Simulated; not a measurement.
A set of 12 reactions (redistribution), with CCSD(T)/CBS values in kJ/mol:

```
                                                                                          reaction      ΔE
                      `C[CH2][In]([OH])[SH]` + `C[Si]N(C)C` → `C[CH2][In]([SH])[N](C)C` + `C[Si]O`    12.2
                      `C[NH][AlH][O][SiH3]` + `C[SiH2]B(F)S` → `C[SiH2][AlH][O][SiH3]` + `CNB(F)S`   -38.3
                                 `[F][GeH2][SiH3]` + `BO[SiH2]S` → `BO[SiH2][GeH2][F]` + `[SiH3]S`    20.2
     `[NH2][Cd][OH]` + `[CH3][W]([CH3])(=[O])=[O]` → `[CH3][Cd][OH]` + `[CH3][W]([NH2])(=[O])=[O]`  -100.3
                           `C[Si](O)(F)[SiH3]` + `F[SiH]1CO1` → `O[Si](F)(F)[SiH3]` + `C[SiH]1CO1`   -19.4
           `[F][Zn][CH2][SeH]` + `[CH3][Al]([OH])[F]` → `[CH3][Zn][F]` + `[OH][Al]([F])[CH2][SeH]`   -10.5
                         `O[SiH](O)O[SiH](F)F` + `CS[SiH2]O` → `CS[SiH](O)O` + `O[SiH2]O[SiH](F)F`    11.8
                             `C[CH2][In]([OH])[SH]` + `NB(S)Cl` → `[OH][In]([SH])[Cl]` + `CCB(N)S`   -54.7
`[OH][Al]([SiH3])[SnH3]` + `[NH2][GeH2][SiH2]Cl` → `[SiH3][Al]([Cl])[SnH3]` + `[NH2][GeH2][SiH2]O`   -25.6
       `C[NH][InH][OH]` + `[F][Zr]([Cl])([Cl])[Cl]` → `[OH][InH][F]` + `C[NH][Zr]([Cl])([Cl])[Cl]`    37.0
                                           `C[SiH2][NH][ZnH]` + `CBO` → `C[SiH2]BO` + `C[NH][ZnH]`   196.3
                   `C=C(F)[SiH2][AlH2]` + `O=C[Te][SiH3]` → `O=C[Te][SiH2][AlH2]` + `C=C(F)[SiH3]`   -30.6
```

Program: an electronic-structure code. Geometries: PBE0-D4/def2-TZVP. ΔE: electronic, gas phase. CCSD(T)/CBS is the MP2 limit (def2-TZVPP, def2-QZVPP) plus CCSD(T) − MP2 in def2-TZVPP, frozen cores. This one scheme is used for every species. Functionals use def2-TZVPP. B3LYP here is the variant with VWN-RPA as its local correlation; programs differ in this. Elements past krypton have def2 core potentials. For Cd, Ge, In, Se, Sn, Te, W, Zr outer-core shells are correlated without core-valence functions, which leaves a few kJ/mol of doubt a bond. Scalar relativity is left out up to krypton. Each species was taken in one conformer, which may not be the lowest. Close contacts that the SMILES don't draw, and that count in the energies: Se···Al 2.74 Å in `[OH][Al]([F])[CH2][SeH]`; Al···Te 2.86 Å in `O=C[Te][SiH2][AlH2]`.

Problem. Give the mean, mean absolute and largest difference (level minus CCSD(T)/CBS, kJ/mol) for: PBE-D4, r2SCAN-D4, PBE0-D4, B3LYP-D4, ωB97M-V, PBE, PBE0, B3LYP, HF/def2-TZVPP, MP2/def2-TZVPP, SCS-MP2/def2-TZVPP, MP2/def2-QZVPP, SCS-MP2/def2-QZVPP, HF/CBS(def2). (An estimate is asked.)

Solution. The program gave:
```
             level  mean  mean absolute  largest
            PBE-D4  -1.6            4.3    -20.5
         r2SCAN-D4  -0.4            2.3      8.0
           PBE0-D4  -2.1            3.2    -11.4
          B3LYP-D4  -0.4            2.4      7.1
           ωB97M-V  -0.1            1.4      3.9
               PBE  -1.2            4.3    -22.9
              PBE0  -1.7            3.6    -13.4
             B3LYP   0.2            3.9     12.8
     HF/def2-TZVPP  -0.1            7.9     27.0
    MP2/def2-TZVPP   0.8            2.3      8.6
SCS-MP2/def2-TZVPP   0.9            1.9      4.0
    MP2/def2-QZVPP   1.1            2.4     10.3
SCS-MP2/def2-QZVPP   1.2            2.0      4.7
      HF/CBS(def2)   0.6            8.0     27.9
```

The largest T1 diagnostic in the set is 0.023, for `[CH3][W]([CH3])(=[O])=[O]` (customary mark 0.02).

CCSD(T)/CBS is a level of theory with its own doubt, and the functionals carry their triple-zeta basis error, so these figures describe this set and don't rank the functionals.

Wall times of runs on species here (5 to 19 atoms): PBE-D4/def2-TZVPP single point (47 runs), 0.95 to 20 s each on 2 to 4 threads, plus one NVIDIA H100 GPU for 4 of the runs; B3LYP-D4/def2-TZVPP single point (47 runs), 1.1 to 15 s each on 2 to 4 threads, plus one NVIDIA H100 GPU for 4 of the runs; B97M-V/def2-TZVPP single point (32 runs), 2 to 15 s each on 2 to 4 threads, plus one NVIDIA H100 GPU for 3 of the runs; CCSD(T)/def2-QZVPP single point (7 runs), 4.2 s to 4 min each on one NVIDIA H100 GPU, with 2 threads; PBE0-D4/def2-TZVP relaxation (47 runs), 5.5 s to 3.4 min each on 2 to 4 threads, plus one NVIDIA H100 GPU for 5 of the runs; CCSD(T)/def2-TZVPP single point (43 runs), 3.6 s to 7.1 min each on 2 to 4 threads, plus one NVIDIA H100 GPU for 10 of the runs. They ran on various AMD EPYC, Arm Neoverse and Intel Xeon processors (where recorded). Some hosts and some GPUs were shared with other jobs. The program was a development build.
